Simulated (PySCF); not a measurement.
# C₆ coefficients of unlike pairs at PBE0

Calculated with PySCF 2.14 from the dipole response of each species, C₆(A,B) = (3/π) ∫ α_A(iu) α_B(iu) du, in atomic units, from isotropic polarisabilities. For ions this is the dispersion term alone; charge-induced terms of lower order in 1/R come first.

| species | configuration | basis | relativity | α (bohr³) | C₆ (like pair) |
| --- | --- | --- | --- | --- | --- |
| Nb³⁺ | [Kr] 4d2 (3F) | aug-cc-pwCVTZ-PP with ECP28MDF (8s8p7d4f3g) | core potential | 5.935 | 25.53 |
| At⁺ | [Xe] 4f14 5d10 6s2 6p4 (3P) | aug-cc-pVQZ-PP with one added diffuse shell each of s, p, d, f, g type with ECP60MDF (8s8p6d4f3g) | core potential | 24.07 | 238.2 |
| Cl³⁺ | [Ne] 3s2 3p2 (3P) | aug-cc-pCVQZ-DK (10s9p7d5f3g) | spin-free X2C | 4.349 | 11.80 |
| Pt³⁺ | [Xe] 4f14 5d7 (4F) | x2c-TZVPPall with one added diffuse shell each of s, p, d, f type (12s8p8d4f1g) | spin-free X2C | 6.289 | 35.82 |

(1) Estimate C₆ for Pt³⁺ with Nb³⁺.

No spin-orbit coupling is included, so At⁺, close to jj coupling, stand for model states.

The other pairs:

| pair | C₆ |
| --- | --- |
| Pt³⁺, Cl³⁺ | 20.10 |
| Cl³⁺, At⁺ | 52.26 |
| At⁺, Nb³⁺ | 75.24 |
| Pt³⁺, At⁺ | 86.72 |
| Cl³⁺, Nb³⁺ | 17.22 |

## Answers

(1) The integral gives 30.09. The combination rule 2 C_A C_B / (C_A α_B/α_A + C_B α_A/α_B) gives 30.06 and the geometric mean 30.24.
